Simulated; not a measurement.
Two structures of CH₃BClFO, closed shell, reached by relaxing down either side of one saddle point (PBE0-D4/def2-TZVP). Energies are electronic, without zero-point energy. Program: an electronic-structure code. Basis: def2-TZVPP and def2-QZVPP. Cores are frozen in the correlated methods. Extrapolation: Hartree–Fock as exp(−7.88 √X), correlation as X^−2.97. First:

```csv
atom,x (Å),y (Å),z (Å)
B1,0.3781,-1.2008,0.2425
Cl2,1.4409,-2.3234,1.0698
O3,0.5236,0.1098,0.4492
C4,-0.2972,1.0810,-0.1819
H5,-1.0368,0.6216,-0.8394
F6,-0.5469,-1.6938,-0.5713
H7,0.3427,1.7478,-0.7609
H8,-0.8045,1.6579,0.5922
```

Second:

B1  (-0.634, -0.318, 0.413)
Cl2  (2.097, -1.047, -1.360)
O3  (-0.183, 0.276, 1.505)
C4  (-0.570, 1.176, 0.328)
H5  (1.313, -2.059, -1.380)
F6  (-0.895, -1.540, 0.016)
H7  (0.288, 1.696, -0.088)
H8  (-1.415, 1.816, 0.566)
(Å)

Problem. Which bonds change from the first to the second?

Solution. CH₃BClFO ([CH3][O][B]([F])[Cl]) → CH₂BFO ([F][B]1[CH2][O]1) + HCl; bonds formed: B1–C4, Cl2–H5; bonds broken: B1–Cl2, C4–H5.

Problem. Give the saddle point's structure and its height above each. (An estimate is asked for; the value comes from the calculation.)

Solution. The calculation gives: 3.642 eV above the first and 0.952 eV above the second (CCSD(T) at an estimated basis limit (MP2 extrapolated from triple and quadruple zeta, plus CCSD(T) − MP2 in triple zeta)).
```json
{"atom": "B1", "x (Å)": "-0.2396", "y (Å)": "-0.6550", "z (Å)": "0.4209"}
{"atom": "Cl2", "x (Å)": "1.5337", "y (Å)": "-1.3668", "z (Å)": "-0.7256"}
{"atom": "O3", "x (Å)": "0.0223", "y (Å)": "0.3181", "z (Å)": "1.3107"}
{"atom": "C4", "x (Å)": "-0.2348", "y (Å)": "0.8693", "z (Å)": "-0.0281"}
{"atom": "H5", "x (Å)": "0.5627", "y (Å)": "-0.2865", "z (Å)": "-0.8920"}
{"atom": "F6", "x (Å)": "-1.0313", "y (Å)": "-1.7042", "z (Å)": "0.4271"}
{"atom": "H7", "x (Å)": "0.5935", "y (Å)": "1.4752", "z (Å)": "-0.3917"}
{"atom": "H8", "x (Å)": "-1.2067", "y (Å)": "1.3500", "z (Å)": "-0.1213"}
```

The T1 diagnostic stays at or below 0.014.

Labels in which every atom is bracketed show which atoms are joined, not bond orders.

For scale, one of the runs: CCSD(T)/def2-TZVPP, 208 basis functions, launched by `dft run in.yaml --threads 4 --pin off --events-out ev --progress --plain --max-ram 9574MiB`. The run took 86 s on 4 CPU threads of an Intel Xeon (shared host), with 3 GiB of host memory at its peak.
